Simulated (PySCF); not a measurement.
## How methods differ on the ionisation energy of Fr⁶⁹⁺

Fr⁶⁹⁺ [Ar] (1S) → Fr⁷⁰⁺ [Ne] 3s2 3p5 (2P), as a difference of total energies. All numbers are calculated (PySCF 2.14, the spin-free X2C one-electron Hamiltonian (Gaussian nucleus), in an even-tempered Gaussian basis (17 s from 22 bohr⁻², ratio 2.5; 13 p from 29 bohr⁻², ratio 2.5; 4 d from 110 bohr⁻², ratio 2.7; 4 f from 170 bohr⁻², ratio 2.7)). Correlated levels: outer shells: 1s2 frozen; virtual orbitals above 40 to 60 times the deepest correlated orbital energy dropped. The calculations carry no spin-orbit coupling.

```json
{"method": "UHF", "ionisation energy (eV)": "8731.4"}
{"method": "MP2 (outer shells)", "ionisation energy (eV)": "8732.7"}
{"method": "SCS-MP2 (outer shells)", "ionisation energy (eV)": "8732.5"}
{"method": "CCSD (outer shells)", "ionisation energy (eV)": "8732.7"}
{"method": "CCSD(T) (outer shells)", "ionisation energy (eV)": "8732.7"}
```

A first-order spin-orbit estimate (lowest level to lowest level, LS coupling) adds -230.0 eV.

Breit and QED terms and the two-electron picture change are absent.

For comparison: 8500 ± 50 eV (theoretical estimate listed by NIST; NIST Atomic Spectra Database, ionization energies).
